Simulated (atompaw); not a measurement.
Building the PAW (atompaw) potential for neptunium (Np) (LDA (PW92), scalar-relativistic).

atompaw 4.2.0.5 input, output lines left out:

```
Np 93
LDA-PW scalarrelativistic loggrid 2001 logderivrange -5 5 251
7 7 6 5 0 0
7 1 0
6 2 0
5 3 5
0 0 0
c
c
c
c
c
v
v
c
c
c
c
v
v
c
c
c
v
c
v
3
3.00 2.65 2.95 2.35
n
n
y
3.4
n
y
0.55
n
custom rrkj gramschmidtortho besselshape
4 0 troulliermartins
1.75
2.05
2.90
2.40
3.00
3.00
3.00
1.45
```

All-electron outer shells of the reference configuration (LDA (PW92), scalar-relativistic, ld1.x):

```json
{"shell": "5p", "level (eV)": "-213.20", "outermost node (bohr)": "0.40", "outermost maximum (bohr)": "0.69"}
{"shell": "5d", "level (eV)": "-100.74", "outermost node (bohr)": "0.42", "outermost maximum (bohr)": "0.78"}
{"shell": "6s", "level (eV)": "-47.43", "outermost node (bohr)": "0.76", "outermost maximum (bohr)": "1.32"}
{"shell": "6p", "level (eV)": "-22.02", "outermost node (bohr)": "0.87", "outermost maximum (bohr)": "1.60"}
{"shell": "7s", "level (eV)": "-4.01", "outermost node (bohr)": "1.73", "outermost maximum (bohr)": "3.51"}
{"shell": "6d", "level (eV)": "-1.62", "outermost node (bohr)": "1.05", "outermost maximum (bohr)": "2.50"}
{"shell": "5f", "level (eV)": "-1.55", "outermost node (bohr)": "0.43", "outermost maximum (bohr)": "1.03"}
{"shell": "7p", "level (eV)": "-1.06", "outermost node (bohr)": "2.22", "outermost maximum (bohr)": "5.17"}
```

Results:

```
Cutoffs needed                                           : 15 Ry and 25 Ry (the cutoffs (Ry, on a coarse ladder) from which the occupation-weighted sum of valence levels, in a spherical-Bessel basis at the reference potential, stays within 10 and 1 mRy of its value at 400 Ry)
Ghost test                                               : no extra level below or beside the all-electron valence levels (s, p, d, f tested) (spherical-Bessel basis up to 400 Ry, 20 bohr box)
Lowest eigenvalue of the overlap operator                : 0.14 (f channel)
Overlap eigenvalues printed by atompaw (projector basis) : 0.203, 0.422, 0.967, 0.977, 2.42, 8.43, 32.4, 33.6
Share of each valence orbital outside the PAW sphere     : 6s 0 %, 7s 79 %, 6p 4 %, 7p 96 %, 6d 56 %, 5f 6 %
```

Generation and tests took about 26 s on one core of a shared server CPU.
